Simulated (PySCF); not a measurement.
C₂F₃, charge +1, singlet, at a GFN2-xTB geometry (a state made from the parent by changing its charge). Base run: PySCF with SCAN/STO-3G.

PySCF was given this input:
```python
from pyscf import gto, scf, dft

mol = gto.Mole()
mol.atom = '''
    F     1.15534573   -0.27859123    1.65921878
    C     0.64791534   -0.21945991    0.54912857
    C    -0.30479253    0.09007091   -0.33774232
    F    -0.22913886    1.14836299   -1.06021752
    F    -1.15495540   -0.78351243   -0.73992543
'''
mol.basis = 'sto-3g'
mol.charge = 1
mol.verbose = 4
mol.build()

mf = dft.RKS(mol)
mf.xc = 'scan'
mf.kernel()
mf.analyze()
```

Each row names what was changed in the base input (with any setting that the change needs).

```csv
change,ΔE vs base (mEh),grid points,electrons on the grid
base,0.000,71024,38.00000
grids.prune = dft.gen_grid.treutler_prune,-0.006,62136,38.00001
"grids.atom_grid = (50, 194)",-16.503,32832,38.00005
grids.becke_scheme = stratmann,0.009,71024,38.00000
grids.radi_method = mura_knowles,-0.095,67568,38.00000
small_rho_cutoff = 0,0.000,71024,38.00000
grids.prune = off,0.003,113256,38.00000
"grids.atom_grid = (75, 302)",0.000,71024,38.00000
grids.level = 5,-2.945,217592,38.00000
grids.level = 4,-2.304,143728,38.00000
"grids.atom_grid = (99, 590)",-2.389,158472,38.00000
```
